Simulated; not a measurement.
Results of a calculation; reference values are marked as such.
Neutral lawrencium, 103 electrons, occupied as [Rn] 5f14 7s2 6f1 (not the ground configuration).

Level of theory: Dirac Kohn-Sham, PBEsol, spin-unpolarised, spherical densities, finite nucleus; open shells fill j = l - 1/2 first; Fermi nuclear charge, rms radius 5.95 fm (estimated from 0.836 A^(1/3) + 0.57 fm) (a radial shooting solver on a logarithmic mesh with Libxc functionals).

Energy parts (eV):
| part | energy |
|---|---|
| total | -1026349.76 |
| kinetic | 1350537.16 |
| electron-nucleus | -2736660.70 |
| Hartree | 375704.69 |
| exchange-correlation | -15930.91 |

Orbitals (lengths in bohr, moments of r in powers of bohr; r(max) is where P^2 peaks):
orbital  occ.  eigenvalue (eV)    r(max)    <1/r>       <r^4>      <r>  small-component weight
1s1/2       2        -153210.4  0.006499    152.5   1.048e-07  0.01144                1.67e-01
2s1/2       2        -29935.75   0.04046    39.71  0.00001333  0.04706                4.03e-02
2p1/2       2        -29040.96   0.02772    39.86   7.275e-06  0.03733                4.06e-02
2p3/2       4        -22214.41   0.03820    26.01  0.00001721  0.04918                3.25e-02
3s1/2       2        -7821.457    0.1152    14.21   0.0004741   0.1234                1.40e-02
3p1/2       2        -7397.886    0.1056    14.16   0.0003911   0.1149                1.41e-02
3p3/2       4        -5779.394    0.1262    10.47   0.0007290   0.1361                1.16e-02
3d3/2       4        -5113.249   0.09607    10.38   0.0004476   0.1165                1.15e-02
3d5/2       6        -4809.788    0.1013    9.734   0.0005295   0.1225                1.10e-02
4s1/2       2        -2121.285    0.2551    6.090    0.009131   0.2657                5.32e-03
4p1/2       2        -1921.032    0.2498    5.992    0.008994   0.2620                5.23e-03
4p3/2       4        -1475.795    0.2883    4.731     0.01554   0.3019                4.30e-03
4d3/2       4        -1160.547    0.2746    4.561     0.01528   0.2947                4.08e-03
4d5/2       6        -1082.958    0.2851    4.333     0.01759   0.3059                3.87e-03
4f5/2       6        -667.4265    0.2364    4.103     0.01575   0.2873                3.53e-03
4f7/2       8        -645.4939    0.2408    4.018     0.01683   0.2926                3.44e-03
5s1/2       2        -500.6499    0.5155    2.782      0.1442   0.5360                1.89e-03
5p1/2       2        -415.9897    0.5242    2.673      0.1639   0.5498                1.79e-03
5p3/2       4        -297.4528    0.5998    2.183      0.2881   0.6330                1.42e-03
5d3/2       4        -173.7445    0.6308    1.965      0.4302   0.6868                1.19e-03
5d5/2       6        -156.4020    0.6541    1.871      0.5064   0.7148                1.11e-03
5f5/2       6         -19.2296    0.7562    1.368       2.829   0.9755                6.38e-04
5f7/2       8         -16.5730    0.7728    1.323       3.406    1.011                6.03e-04
6s1/2       2         -76.4596     1.074    1.155       3.453    1.176                4.62e-04
6p1/2       2         -50.5968     1.156    1.030       5.446    1.301                3.75e-04
6p3/2       4         -32.0919     1.379   0.8159       12.29    1.583                2.49e-04
6f5/2       1          -0.4245     16.50  0.06489      140800    17.14                9.30e-07
6f7/2       0          -0.4243     16.50  0.06486      140900    17.15                9.34e-07
7s1/2       2          -9.7395     2.777   0.3952       192.6    3.177                5.86e-05

The highest occupied level is 6f5/2 at -0.424 eV. The density falls to 0.001 e/bohr^3 at r = 4.56 bohr.

The run behind this took 0.22 s of wall time on one thread (processor not recorded).
